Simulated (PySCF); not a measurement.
Nitrosyl bromide, BrNO.
SMILES: `N(=O)Br`

Theory: PBE0-D3(BJ)/def2-TZVP geometry optimisation, gas phase in PySCF.

Take the most abundant isotopes and a rigid rotor. 

Q: Give the principal moments of inertia and the rotational constants in MHz.

A: Ia = 5.74, Ib = 132.19, Ic = 137.92 u·Å²; 505379 MHz·u·Å²/I gives A = 88084, B = 3823, C = 3664 MHz.

Q: Classify the top.

A: A near-prolate asymmetric top: κ = (2 × 3823 − 88084 − 3664)/(88084 − 3664) = -1.00.

Q: Give the coordinates in the principal-axis frame, origin at the centre of mass.

A: The sense of each axis is arbitrary; atoms in the order of the calculation.
| atom | mass (u) | a (Å) | b (Å) | c (Å) |
| --- | --- | --- | --- | --- |
| O1 | 15.995 | 2.097 | 0.339 | 0.000 |
| N2 | 14.003 | 1.375 | -0.524 | 0.000 |
| Br3 | 78.918 | -0.669 | 0.024 | 0.000 |

Q: Where do the levels up to J = 5 lie, in K?

A: Above 0(0,0), as E/k:
J = 1: 1(0,1) 0.359, 1(1,1) 4.403, 1(1,0) 4.411
J = 2: 2(0,2) 1.078, 2(1,2) 5.114, 2(1,1) 5.137, 2(2,1) 17.269, 2(2,0) 17.269
J = 3: 3(0,3) 2.156, 3(1,3) 6.181, 3(1,2) 6.227, 3(2,2) 18.347, 3(2,1) 18.347, 3(3,1) 38.585, 3(3,0) 38.585
J = 4: 4(0,4) 3.593, 4(1,4) 7.603, 4(1,3) 7.679, 4(2,3) 19.784, 4(2,2) 19.784, 4(3,2) 40.023, 4(3,1) 40.023, 4(4,1) 68.357, 4(4,0) 68.357
J = 5: 5(0,5) 5.390, 5(1,5) 9.381, 5(1,4) 9.495, 5(2,4) 21.581, 5(2,3) 21.581, 5(3,3) 41.820, 5(3,2) 41.820, 5(4,2) 70.153, 5(4,1) 70.153, 5(5,1) 106.583, 5(5,0) 106.583

Q: Which types of transition are allowed, and where do some lines up to J = 5 fall?

A: The dipole components are |μa| = 1.92 D, |μb| = 0.07 D, |μc| = 0.00 D; the mirror of this Cs structure is the ab plane, so μc vanishes by symmetry and there are no c-type lines. The squared components, which scale the intensities, stand as 1.00 : 0.00 (a : b). Some lines, for components of 0.1 D or more:

| type | branch | J(Ka,Kc) | MHz | lower level (cm⁻¹) |
| --- | --- | --- | --- | --- |
| a | Q | 2(1,1) ← 2(1,2) | 477 | 3.555 |
| a | Q | 3(1,2) ← 3(1,3) | 954 | 4.296 |
| a | Q | 4(1,3) ← 4(1,4) | 1590 | 5.284 |
| a | R | 1(0,1) ← 0(0,0) | 7487 | 0.000 |
| a | R | 2(1,2) ← 1(1,1) | 14816 | 3.060 |
| a | R | 2(0,2) ← 1(0,1) | 14975 | 0.250 |
| a | R | 2(1,1) ← 1(1,0) | 15134 | 3.066 |
| a | R | 3(1,3) ← 2(1,2) | 22224 | 3.555 |
| a | R | 3(0,3) ← 2(0,2) | 22462 | 0.749 |
| a | R | 3(2,2) ← 2(2,1) | 22462 | 12.002 |
| a | R | 3(2,1) ← 2(2,0) | 22463 | 12.002 |
| a | R | 3(1,2) ← 2(1,1) | 22701 | 3.571 |
| a | R | 4(1,4) ← 3(1,3) | 29631 | 4.296 |
| a | R | 4(2,3) ← 3(2,2) | 29950 | 12.752 |
| a | R | 4(3,2) ← 3(3,1) | 29950 | 26.818 |
| a | R | 4(3,1) ← 3(3,0) | 29950 | 26.818 |
| a | R | 4(2,2) ← 3(2,1) | 29952 | 12.752 |
| a | R | 5(1,5) ← 4(1,4) | 37039 | 5.284 |
| a | R | 5(0,5) ← 4(0,4) | 37433 | 2.497 |
| a | R | 5(2,4) ← 4(2,3) | 37437 | 13.751 |
| a | R | 5(4,2) ← 4(4,1) | 37438 | 47.510 |
| a | R | 5(4,1) ← 4(4,0) | 37438 | 47.510 |
| a | R | 5(3,3) ← 4(3,2) | 37438 | 27.817 |
| a | R | 5(3,2) ← 4(3,1) | 37438 | 27.817 |
| a | R | 5(2,3) ← 4(2,2) | 37441 | 13.751 |
| a | R | 5(1,4) ← 4(1,3) | 37834 | 5.337 |

PBE0-D3(BJ)/def2-TZVP frequencies: not computed here. Zero-point vibration and centrifugal distortion are left out. Quadrupole hyperfine structure (14N, 79Br) is left out.

The PBE0-D3(BJ)/def2-TZVP geometry optimisation behind this (3 atoms in its input) took 19 s of wall time on one thread of Arm Neoverse V1, with a peak memory of 0.41 GiB. The host was shared with other jobs.
